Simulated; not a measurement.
Search for a first-order saddle point of C$_{6}$H$_{6}$F$_{4}$, singlet.

in.yaml

```yaml
crystal:
  periodic: [false, false, false]
  atoms:
    - {symbol: C, position_ang: [0.389779, 1.017054, -1.213711]}
    - {symbol: C, position_ang: [-0.279765, -0.102986, -1.629832]}
    - {symbol: C, position_ang: [-1.249483, -0.730093, -0.806986]}
    - {symbol: C, position_ang: [-1.552961, -0.239861, 0.435391]}
    - {symbol: C, position_ang: [1.436403, 0.228959, 0.681960]}
    - {symbol: F, position_ang: [1.889318, 1.430484, 0.999337]}
    - {symbol: F, position_ang: [2.304584, -0.508875, 0.015795]}
    - {symbol: C, position_ang: [0.496346, -0.381823, 1.478970]}
    - {symbol: F, position_ang: [0.049326, 0.233152, 2.561348]}
    - {symbol: F, position_ang: [0.473002, -1.698507, 1.566221]}
    - {symbol: H, position_ang: [1.239387, 1.400935, -1.784460]}
    - {symbol: H, position_ang: [-0.053341, 1.720504, -0.505927]}
    - {symbol: H, position_ang: [0.081072, -0.645784, -2.508557]}
    - {symbol: H, position_ang: [-1.595510, -1.729726, -1.086235]}
    - {symbol: H, position_ang: [-1.444850, 0.819609, 0.676213]}
    - {symbol: H, position_ang: [-2.183304, -0.812943, 1.120372]}
basis:
  gaussian: {orbitals: def2-TZVP}
hamiltonian: {xc: pbe0, dispersion: d4}
saddle:
  f_tol: 0.01
  max_steps: 150
  mode_guess:
    - [0.1868, -0.1395, 0.3285]
    - [-0.0486, -0.0817, 0.0299]
    - [0.0701, -0.0051, -0.0709]
    - [0.3573, -0.0295, 0.1838]
    - [-0.2660, 0.1652, -0.4380]
    - [0.0191, -0.0491, 0.0971]
    - [0.0152, -0.0437, 0.0965]
    - [-0.4649, 0.0369, -0.2691]
    - [0.1088, 0.0086, 0.0223]
    - [0.1031, 0.0141, 0.0207]
    - [0.0023, -0.0292, 0.0765]
    - [-0.0498, 0.0547, -0.0277]
    - [-0.0281, 0.0139, -0.0194]
    - [-0.0255, 0.0154, -0.0215]
    - [-0.0581, 0.0490, -0.0205]
    - [0.0785, 0.0200, 0.0117]
```

An equivalent command:

```bash
dft run in.yaml --threads 3 --pin off --events-out ev --progress --plain --backend cuda --devices 0,
```

Output of the program:

```
Functional definition: PBE0
  name "PBE0"
  cite "Adamo & Barone, J. Chem. Phys. 110, 6158 (1999) doi:10.1063/1.478522"
  cite "Perdew, Burke & Ernzerhof, Phys. Rev. Lett. 77, 3865 (1996) doi:10.1103/PhysRevLett.77.3865"
  parent pbe
  parameter a = 0.25
  parameter kappa = 0.804
  parameter beta = 0.06672455060314922
  exchange = (1 - a)*pbe_x(kappa = kappa, mu = beta*pi^2/3) + a*exact_x
  correlation = pbe_c(beta = beta)
1968 factors; their error is unknown
mean field evaluation 1: about -17158.2532 eV, gradient 7.6e1 eV
mean field evaluation 2: about -17126.6948 eV, gradient 1.3e2 eV
mean field evaluation 4: about -17172.0352 eV, gradient 1.2e1 eV
mean field evaluation 8: about -17172.3971 eV, gradient 3.4e-1 eV
mean field evaluation 16: about -17172.4229 eV, gradient 9.7e-3 eV
mean field -17172.42291948 eV, -631.0749024046 hartree, gradient 3.5e-5 eV, S^2 0.000000; 0 other end points of the search recorded, 0 dependent functions left out
the calculation of the forces begins
reference -17172.42294788 eV, -631.0749034481 hartree; 39, 39 occupied and 307, 307 virtual orbitals, 1968 factors
these checks for a lower state are left out or cut short: stability, starts, cluster_reference, orbital_swaps, neighbouring_geometries, increment
1968 factors; their error is unknown
mean field -17172.42173284 eV, -631.0748587964 hartree, gradient 3.5e-6 eV, S^2 0.000000; 0 other end points of the search recorded, 0 dependent functions left out
the calculation of the forces begins
reference -17172.42176123 eV, -631.0748598396 hartree; 39, 39 occupied and 307, 307 virtual orbitals, 1968 factors
these checks for a lower state are left out or cut short: stability, starts, cluster_reference, orbital_swaps, neighbouring_geometries, increment
1968 factors; their error is unknown
mean field evaluation 32: about -17172.4175 eV, gradient 5.5e-4 eV
mean field -17172.41750488 eV, -631.0747034218 hartree, gradient 3.8e-6 eV, S^2 0.000000; 0 other end points of the search recorded, 0 dependent functions left out
the calculation of the forces begins
reference -17172.41753329 eV, -631.0747044656 hartree; 39, 39 occupied and 307, 307 virtual orbitals, 1968 factors
saddle step   1: F+E_penalty+E_count = -17172.79714878 eV  max|allowed force component| = 4.487e-1 eV/Å  curvature = -16.0327 eV/Å²  mode residual = 7.08e-1 eV/Å²  Δτ_max = 0.0000 Å  (1 rotations, 3 force calls, 78 SCF iters)  cluster: 3 rotations left out, max|force component along them| = 5.565e-8 eV/Å
saddle step   2: F+E_penalty+E_count = -17172.81348134 eV  max|allowed force component| = 1.301e-1 eV/Å  curvature = -16.9133 eV/Å²  mode residual = 3.73e-1 eV/Å²  Δτ_max = 0.0174 Å  (1 rotations, 3 force calls, 79 SCF iters)  cluster: 3 rotations left out, max|force component along them| = 2.325e-8 eV/Å
saddle step   3: F+E_penalty+E_count = -17172.81353456 eV  max|allowed force component| = 5.943e-2 eV/Å  curvature = -16.2207 eV/Å²  mode residual = 2.29e-1 eV/Å²  Δτ_max = 0.0082 Å  (1 rotations, 3 force calls, 80 SCF iters)  cluster: 3 rotations left out, max|force component along them| = 2.707e-9 eV/Å
saddle step   4: F+E_penalty+E_count = -17172.81365891 eV  max|allowed force component| = 3.962e-2 eV/Å  curvature = -16.2104 eV/Å²  mode residual = 1.62e-1 eV/Å²  Δτ_max = 0.0012 Å  (1 rotations, 3 force calls, 78 SCF iters)  cluster: 3 rotations left out, max|force component along them| = 1.160e-8 eV/Å
saddle step   5: F+E_penalty+E_count = -17172.81373079 eV  max|allowed force component| = 1.549e-2 eV/Å  curvature = -16.1583 eV/Å²  mode residual = 8.91e-2 eV/Å²  Δτ_max = 0.0017 Å  (1 rotations, 3 force calls, 79 SCF iters)  cluster: 3 rotations left out, max|force component along them| = 1.151e-8 eV/Å
saddle step   6: F+E_penalty+E_count = -17172.81372477 eV  max|allowed force component| = 6.091e-3 eV/Å  curvature = -16.0778 eV/Å²  mode residual = 8.98e-2 eV/Å²  Δτ_max = 0.0007 Å  (1 rotations, 8 force calls, 191 SCF iters)  cluster: 3 rotations left out, max|force component along them| = 1.093e-8 eV/Å
saddle search: the force at step 7 is within saddle.f_tol, and the search now checks the order of the point unasked, as it does wherever a lone molecule whose rigid rotations it leaves out would converge (saddle.isolated_cluster): at most 100 rotations across the mode and 202 force calls, two more next to a line or behind a second negative curvature, two more where it reads a positive, two for each turn that reads one and six more at each negative that it reads, and up to 22 at one that stands (24 where saddle.amplitude is under 0.005 Å), over each length that the point is read over (saddle.order_check: false declines the check)
saddle search: the rotation starts from a random direction (saddle.seed = 0)
saddle step   7: F+E_penalty+E_count = -17172.81373063 eV  max|allowed force component| = 5.060e-4 eV/Å  curvature = -15.5763 eV/Å² (error put at 0.0066; -15.5827 at half of saddle.amplitude)  mode residual = 6.94e-2 eV/Å²  Δτ_max = 0.0017 Å  (0 rotations, 66 force calls, 1476 SCF iters)  order check (unasked): unresolved, curvature across the mode = +0.0811 eV/Å² (60 force calls)  cluster: 3 rotations left out, max|force component along them| = 1.102e-8 eV/Å
saddle search: converged; its order check could not tell the order of the point: after 57 rotations it read +0.081 eV/Å² across the mode with a residual of 9.81e-2 eV/Å², and holds the second-lowest curvature to +0.081 eV/Å² at the most. That shows no second curvature under the negative of saddle.curvature_tol, and does not show that there is none
Total energy: -17172.81375893 eV, -631.0892654893 hartree
Atom 0 at     0.383444     1.013556    -1.211939 Å, force     0.000490     0.000026    -0.000263 eV/Å
Atom 1 at    -0.281787    -0.101600    -1.625161 Å, force    -0.000440     0.000035     0.000448 eV/Å
Atom 2 at    -1.246297    -0.725894    -0.806706 Å, force     0.000395     0.000487    -0.000221 eV/Å
Atom 3 at    -1.549841    -0.238098     0.428920 Å, force    -0.000274    -0.000506     0.000302 eV/Å
Atom 4 at     1.428163     0.228078     0.676828 Å, force    -0.000298     0.000018     0.000089 eV/Å
Atom 5 at     1.892855     1.426298     1.002258 Å, force     0.000154    -0.000131     0.000023 eV/Å
Atom 6 at     2.309077    -0.510953     0.022534 Å, force    -0.000265    -0.000109     0.000038 eV/Å
Atom 7 at     0.492117    -0.379195     1.470775 Å, force     0.000119     0.000267    -0.000221 eV/Å
Atom 8 at     0.054640     0.232814     2.562409 Å, force     0.000221     0.000004    -0.000122 eV/Å
Atom 9 at     0.478989    -1.698084     1.573626 Å, force    -0.000068     0.000024     0.000049 eV/Å
Atom 10 at     1.224443     1.395090    -1.779314 Å, force     0.000151    -0.000031    -0.000160 eV/Å
Atom 11 at    -0.055757     1.709410    -0.508458 Å, force    -0.000236    -0.000049    -0.000020 eV/Å
Atom 12 at     0.076308    -0.639725    -2.496690 Å, force     0.000245     0.000216    -0.000008 eV/Å
Atom 13 at    -1.588970    -1.717452    -1.083758 Å, force    -0.000035    -0.000044     0.000248 eV/Å
Atom 14 at    -1.441096     0.812184     0.667834 Å, force    -0.000101     0.000079    -0.000190 eV/Å
Atom 15 at    -2.176286    -0.806331     1.106741 Å, force    -0.000058    -0.000286     0.000007 eV/Å
Dipole moment:    -0.175267     0.009821    -0.199006 e Å

[the SCF lines of later steps are left out]
```

Time: 100 s of wall clock on 3 CPU threads and a share of one NVIDIA H100; the host was shared. Peak host memory: 0.99 GiB.
